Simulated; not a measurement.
```yaml
crystal:
  periodic: [false, false, false]
  atoms:
    - {symbol: Fe, position_ang: [0.226637, 0.505843, -0.452220]}
    - {symbol: C, position_ang: [-0.405382, -0.792316, 1.287500]}
    - {symbol: C, position_ang: [-0.960509, 0.507828, 1.348482]}
    - {symbol: C, position_ang: [0.134407, 1.452814, 1.469421]}
    - {symbol: C, position_ang: [1.343120, 0.720163, 1.462946]}
    - {symbol: C, position_ang: [1.017066, -0.654520, 1.269426]}
    - {symbol: H, position_ang: [-0.961320, -1.727043, 1.196198]}
    - {symbol: H, position_ang: [-2.021327, 0.760561, 1.368833]}
    - {symbol: H, position_ang: [0.029697, 2.532199, 1.584615]}
    - {symbol: H, position_ang: [2.350012, 1.137987, 1.466406]}
    - {symbol: H, position_ang: [1.734649, -1.466519, 1.143793]}
    - {symbol: Cl, position_ang: [1.993383, 0.227427, -1.825501]}
    - {symbol: C, position_ang: [-0.607848, 1.725615, -1.413424]}
    - {symbol: O, position_ang: [-1.144195, 2.539486, -2.028014]}
    - {symbol: P, position_ang: [-0.557102, -1.349564, -1.711731]}
    - {symbol: F, position_ang: [0.358305, -2.622553, -1.419739]}
    - {symbol: F, position_ang: [-0.561810, -1.424819, -3.300414]}
    - {symbol: F, position_ang: [-1.967759, -2.072600, -1.446566]}
basis:
  gaussian: {orbitals: def2-TZVP, initial_orbitals: start.molden}
magnetization: {spin_polarized: true, initial_magnetization: 2}
hamiltonian: {xc: pbe0, dispersion: d4}
scf: {omitted_lower_state_checks: [starts]}
output: {orbitals: {seedname: orbitals}}
```

The file start.molden holds the orbitals of an earlier run on this structure, at another level or in another basis.

```sh
$ dft run in.yaml --threads 6 --pin off --events-out ev --progress --plain --max-ram 7833MiB
```

Problem. Does this run fit into the memory that it is given?

Solution. No. It has 459 basis functions, and the program plans for 7.76 GiB where 7.64 GiB are given.

Time and hardware: the PBE0-D4/def2-TZVP single point behind this (18 atoms in its input) lasted 23 s of wall time on 6 threads of AMD EPYC. The host was shared with other jobs. The program was a development build.
